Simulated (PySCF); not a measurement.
## Exercise with solution: chemical shift, span and skew from a shielding tensor

Ga2(mu-NH2)2(F)4 (F4Ga2H4N2), SMILES [NH2][Ga]([F])[F].[NH2][Ga]([F])[F] (of the two monomers; the molecule is their bridged dimer), neutral, multiplicity 1. Atoms are numbered in the order given.

```xyz
12

Ga     0.0000     0.0000     1.4342
Ga     0.0000     0.0000    -1.4342
N      1.3851     0.0000     0.0000
H      1.9904     0.8245     0.0000
H      1.9904    -0.8245     0.0000
F      0.0000    -1.5231     2.3114
F      0.0000     1.5231     2.3114
N     -1.3851     0.0000     0.0000
H     -1.9904     0.8245     0.0000
H     -1.9904    -0.8245     0.0000
F      0.0000    -1.5231    -2.3114
F      0.0000     1.5231    -2.3114
```

Coordinates come from a B3LYP-D3(BJ)/def2-SVP optimisation. The isomer is the one that the SMILES or the coordinates give; other isomers of the formula were not compared. The values are those of a single conformer.

GIAO shieldings from HF/pcSseg-1 in PySCF, non-relativistic, no solvent. The symmetric part of the tensor of N3 has the principal values 243.6, 247.1, 267.3 ppm. The same nucleus in NH3 has σ = 267.3 ppm at this level (PySCF, at its B3LYP-D3(BJ)/def2-TZVP geometry).

Problem. Work out the isotropic shielding, the ¹⁵N shift against NH3, the span and the skew.

Solution. 
σ(iso) = (σ11 + σ22 + σ33)/3 = 252.7 ppm. δ = σ(ref) − σ(iso) = 267.3 − (252.7) = 14.6 ppm.
Span Ω = σ33 − σ11 = 23.7 ppm. Skew κ = 3(σ(iso) − σ22)/Ω = 0.70. Tumbling in solution averages the tensor to δ; in a static solid the shielding alone would spread this spin-1/2 line over Ω.
